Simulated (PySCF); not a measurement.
Input for PySCF:
```python
from pyscf import gto, scf, mp

mol = gto.M(
    atom='''
B    -0.05647573    0.05517160   -0.05364308
C     1.51411882   -0.13791460   -0.22617234
H     2.02755724   -0.85500214    0.40558796
H     1.94104364    0.84853152   -0.03424725
H     1.65529476   -0.43161225   -1.26820282
C    -0.49203480   -0.76952308    1.23631151
H    -1.34235646   -1.37537941    0.91708171
H    -0.79808470   -0.01384345    1.96257438
H     0.23345189   -1.41985028    1.71348884
C    -0.97605379    0.86460885   -0.96549414
H    -1.85392301    1.28359200   -0.46707029
H    -1.36351003    0.23270689   -1.76988686
H    -0.49327601    1.71197205   -1.45898050
''',
    basis='sto-3g',
    charge=1,
    spin=1,
    verbose=4,
)

mf = scf.UHF(mol)
mf.kernel()

pt = mp.MP2(mf, frozen=4)
pt.kernel()
print('E(MP2) = %.10f' % pt.e_tot)
```

Q: What does this run give for the SCF-reference Mulliken (on the basis functions themselves) charges in atom order, nuclear repulsion energy, number of basis functions, MP2 correlation energy, SCF-reference <S^2>, total energy?

A: 
```json
{
  "SCF-reference Mulliken (on the basis functions themselves) charges in atom order": "B1 0.49, C2 -0.25, H3 0.14, H4 0.17, H5 0.17, C6 -0.25, H7 0.17, H8 0.17, H9 0.14, C10 -0.33, H11 0.12, H12 0.13, H13 0.12",
  "nuclear_repulsion_energy": "113.2057 Eh",
  "number_of_basis_functions": "29",
  "MP2 correlation energy": "-0.1887 Eh",
  "SCF-reference <S^2>": "0.762",
  "total_energy": "-141.7237 Eh"
}
```

These values belong to the state on which the SCF converged, which isn't shown to be the lowest.
